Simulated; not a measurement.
Values are calculated unless marked as measured or tabulated.
Initial-state core-level shifts of neutral plutonium when its valence configuration changes from [Rn] 5f6 7s2. Level of theory: scalar-relativistic Kohn-Sham, LDA (Slater exchange, Perdew-Wang correlation), spin-polarised, spherical densities, finite nucleus; open shells are filled with parallel spins first (spin-orbit coupling, left out, can overturn this in heavy ions); Fermi nuclear charge, rms radius 5.8948 fm (a radial shooting solver on a logarithmic mesh with Libxc functionals). Shifts are changes of the shell-averaged eigenvalues in eV (positive: less bound); the change of the density at the nucleus, which sets a Mossbauer isomer shift, is in e/bohr^3, on a base of 7.99e+06.

| valence | 2p | 4p | 4f | 5p | density at nucleus |
|---|---|---|---|---|---|
| 5f6 7s1 7p1 | -1.393 | -1.393 | -1.393 | -1.391 | -132.0 |
| 5f5 7s2 7p1 | -7.140 | -7.357 | -7.384 | -7.228 | +188.3 |
| 5f7 7s1 | +3.775 | +3.926 | +3.943 | +3.903 | -218.5 |
| 5f5 6d0.5 7s1.5 7p1 | -6.479 | -6.715 | -6.744 | -6.576 | +77.6 |
| 5f6 6d0.5 7s1.5 | +0.336 | +0.321 | +0.319 | +0.337 | -77.0 |
| 5f5 7s1 7p2 | -8.355 | -8.576 | -8.603 | -8.440 | +4.2 |
| 5f6 6d0.5 7s0.5 7p1 | -1.022 | -1.034 | -1.034 | -1.021 | -221.0 |
| 5f4 6d2 7s2 | -9.420 | -9.961 | -10.027 | -9.577 | +269.2 |
| 5f4 6d4 | -7.191 | -7.776 | -7.844 | -7.368 | -119.7 |

Time and hardware: 10 timed runs behind this needed 0.24 to 0.56 s of wall time each (median 0.27 s), on one thread (processor not recorded).
